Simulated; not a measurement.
Values are calculated unless marked as measured or tabulated.
Ba2+, 54 electrons, occupied as [Xe] (the NIST ground configuration). Code: a radial shooting solver on a logarithmic mesh with Libxc functionals. Model: Dirac Kohn-Sham, PBEsol, spin-unpolarised, spherical densities, point nucleus.

Unscreened Slater integrals over Kohn-Sham orbitals (eV). Large and small components are both included.

F0(5p3/2,5p3/2): 12.774
F2(5p3/2,5p3/2): 6.9044
F0(5p3/2,5p1/2): 13.034
G2(5p3/2,5p1/2): 7.0045
F0(5p3/2,5s1/2): 13.722
G1(5p3/2,5s1/2): 9.0792
F0(5p3/2,4d5/2): 15.965
F2(5p3/2,4d5/2): 4.5040
G1(5p3/2,4d5/2): 1.2989
G3(5p3/2,4d5/2): 1.2520
F0(5p1/2,5p1/2): 13.317
F0(5p1/2,5s1/2): 14.067
G1(5p1/2,5s1/2): 9.5902
F0(5p1/2,4d5/2): 16.564
G3(5p1/2,4d5/2): 1.4198
F0(5s1/2,5s1/2): 14.996
F0(5s1/2,4d5/2): 18.304
G2(5s1/2,4d5/2): 2.1223
F0(4d5/2,4d5/2): 30.471
F2(4d5/2,4d5/2): 15.488
F4(4d5/2,4d5/2): 10.335

The calculation behind this took 0.15 s of wall time on one thread (processor not recorded).
